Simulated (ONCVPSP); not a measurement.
# PBE ONCV dataset for lithium (Li), fully relativistic all-electron reference.

ONCVPSP 4.0.1 input, shortened (lines: element, Z, core and valence counts, functional; n l f; lmax; l rc ep ncon nbas qcut; lloc lpopt rc5 dvloc0; l nproj debl; icmod fcfact rcfact), PBE, fully relativistic:

```
  Li 3.00    0    2        4      upf
    1    0    2.00
    2    0    1.00
    2
    0    1.05    0.00    5    8    9.70
    1    0.90    0.03    3    8    9.10
    2    0.85    0.03    4    7   13.00
    4    1    0.60    3.00
    0    2    2.40
    1    2    3.10
    2    2    0.50
    0    0.00    0.00
```

Open shells are filled in proportion to 2j + 1.

All-electron outer shells of the reference configuration (PBE, scalar-relativistic, ld1.x):

| shell | level (eV) | outermost node (bohr) | outermost maximum (bohr) |
| --- | --- | --- | --- |
| 1s | -51.85 | – | 0.36 |
| 2s | -2.87 | 0.83 | 3.12 |

(1) Estimate the cutoffs (Ha) at which the residual kinetic energy of the hardest occupied pseudo-wave falls to 1 and 0.1 mHa per electron.

(2) What does a ghost test show?

(3) Which valence shell sets the plane-wave cutoff?

(4) Tests: 1s2 2s0; 1s2 2s0.5; 1s2 2s0 2p1; 1s1 2s1. Which has the largest error in its energy relative to the reference configuration, and how large is it?

Results:

(1) 45 Ha and 123 Ha.

(2) No bound ghost flagged; no localised positive-energy state flagged.

(3) 1s: 45 Ha for 1 mHa per electron, against 32 Ha for 2s.

(4) 1s1 2s1, with +634 meV (all-electron minus pseudo) on +68.41 eV.

The ONCVPSP run behind this needed 4.6 s of wall time on one thread (processor not recorded).
